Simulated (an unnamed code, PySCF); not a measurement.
Gas-phase reaction in SMILES: N.[H] (NH4) → [NH4+] + e-
Each molecule is optimised on its own at B3LYP-D3(BJ)/def2-TZVP (unnamed code).

Wanted: adiabatic ionisation energy (0 K, with B3LYP-D3(BJ) harmonic zero-point energies from PySCF), in eV. Valence correlation only, unless marked. UHF or UKS for open shells. No spin-orbit coupling. Non-relativistic. CBS(X,Y): correlation extrapolated as X^-3; Hartree-Fock from the larger set.

```csv
level,program,adiabatic ionisation energy (eV)
HF/6-31G*,unnamed code,4.42
r2SCAN-D4/def2-TZVPD,unnamed code + dftd4,4.83
PBE0/def2-SVP,unnamed code,4.53
CAM-B3LYP-D3(BJ)/def2-TZVPD,unnamed code + dftd3,4.86
```

Task: Predict the CCSD(T)/CBS(cc-pVTZ,cc-pVQZ) result (unnamed code).

Result: 4.75 eV
